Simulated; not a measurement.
Question: The dubnium ion Db+, configuration [Rn] 5f14 6d2 6f2 (not the ground configuration). All-electron calculation, scalar-relativistic Kohn-Sham, exchange-only B88, spin-unpolarised, spherical densities, finite nucleus; Fermi nuclear charge, rms radius 5.96 fm (estimated from 0.836 A^(1/3) + 0.57 fm). Program: a radial shooting solver on a logarithmic mesh with Libxc functionals. Some entries of the table are withheld. Estimate them.

| orbital | occ. | eigenvalue (hartree) | <1/r> (bohr^-1) | r(max) (bohr) |
|---|---|---|---|---|
| 1s | 2 | -5940.797 | 159.7 | 0.006214 |
| 2s | 2 | (1) | (2) | 0.03880 |
| 2p | 6 | -919.5480 | 28.72 | 0.03476 |
| 3s | 2 | -308.7457 | 13.66 | 0.1112 |
| 3p | 6 | -240.3818 | 11.20 | 0.1176 |
| 3d | 10 | -192.9516 | 10.19 | 0.09688 |
| 4s | 2 | -85.08382 | 5.990 | 0.2463 |
| 4p | 6 | -62.89022 | 5.039 | 0.2703 |
| 4d | 10 | -44.81505 | 4.531 | 0.2727 |
| 4f | 14 | -27.13832 | 4.187 | 0.2315 |
| 5s | 2 | -20.84673 | 2.805 | 0.4961 |
| 5p | 6 | -13.61307 | 2.346 | 0.5604 |
| 5d | 10 | -7.26197 | 1.983 | (3) |
| 6s | 2 | -3.68302 | 1.209 | 1.021 |
| 6p | 6 | -1.95129 | 0.9258 | 1.247 |
| 5f | 14 | -1.46438 | (4) | (5) |
| 7s | 0 | -0.68686 | 0.4648 | 2.434 |
| 6d | 2 | (6) | 0.5982 | 1.737 |
| 7p | 0 | -0.38351 | 0.3387 | 3.268 |
| 6f | 2 | -0.09933 | 0.1806 | 5.683 |

Answer: 
(1) 2s eigenvalue (hartree): -1172.982
(2) 2s <1/r> (bohr^-1): 37.73
(3) 5d r(max) (bohr): 0.6208
(4) 5f <1/r> (bohr^-1): 1.467
(5) 5f r(max) (bohr): 0.7217
(6) 6d eigenvalue (hartree): -0.62819

Run time: the run behind this took 0.25 s on one thread (processor not recorded).
